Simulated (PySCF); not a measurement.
C3H6, triplet, geometry from GFN2-xTB (a higher spin typed on purpose: for a closed-shell molecule this is an excited state); BLYP/def2-SVP (PySCF).

Starting point, a job that works:

Input for PySCF:
```python
from pyscf import gto, scf, dft

mol = gto.M(
    atom='''
C    -1.241870    0.001745   -0.183259
C     0.094920    0.162232    0.457562
C     1.324272   -0.137884   -0.196935
H    -1.811057   -0.803513    0.293912
H    -1.836059    0.912801   -0.075603
H    -1.138335   -0.230775   -1.240192
H     0.095381    0.485658    1.492119
H     1.869677    0.607555   -0.757171
H     1.756461   -1.128285   -0.177273
''',
    basis='def2-svp',
    charge=0,
    spin=2,
    verbose=4,
)

mf = dft.UKS(mol)
mf.xc = 'blyp'
mf.kernel()
mf.analyze()
```

It converges to -117.63606 Eh.

Edit:
```diff
     spin=2,
+    max_memory=4,
 )
```

Question: What does the program do after this edit?

Answer: max_memory was typed in GB, but PySCF reads MB. The program accepts it and gives the same energy as the correct input, -117.63606 Eh, so here the slip does no harm.

Edit:
```diff
     charge=0,
-    spin=2,
 )
```

Question: What does the program do after this edit?

Answer: spin was left out for an open shell. The run doesn't converge: `SCF not converged.`.

Edit:
```diff
 mf = dft.UKS(mol)
-mf.xc = 'blyp'
+mf0 = mf
+mf = mf0.density_fit(auxbasis='def2-universal-jkfit')
+mf0.xc = 'blyp'
 mf.kernel()
```

Question: What does the program do after this edit?

Answer: xc was set on the first object after density_fit() had made a second one. The run ends without an error, but with the wrong result: -116.56964 Eh against -117.63606 Eh for the correct input (669.2 kcal/mol). Signs: functional in use LDA,VWN in place of blyp.

Edit:
```diff
     atom='''
-C    -1.241870    0.001745   -0.183259
-C     0.094920    0.162232    0.457562
-C     1.324272   -0.137884   -0.196935
-H    -1.811057   -0.803513    0.293912
-H    -1.836059    0.912801   -0.075603
-H    -1.138335   -0.230775   -1.240192
-H     0.095381    0.485658    1.492119
-H     1.869677    0.607555   -0.757171
-H     1.756461   -1.128285   -0.177273
+C    -1.24187033    0.00174507   -0.18325915
+C     0.09492014    0.16223216    0.45756215
+C     1.32427201   -0.13788396   -0.19693494
+H    -1.81105722   -0.80351350    0.29391188
+H    -1.83605872    0.91280135   -0.07560257
+H    -1.13833454   -0.23077502   -1.24019219
+H     0.09538128    0.48565822    1.49211885
+H     1.86967721    0.60755469   -0.75717094
+Hh     1.75646099   -1.12828528   -0.17727343
 ''',
```

Question: What happens when this is run?

Answer: The element symbol of atom 9 was typed as Hh. The program stops before any SCF cycle: `RuntimeError: Unsupported atom symbol HH`.
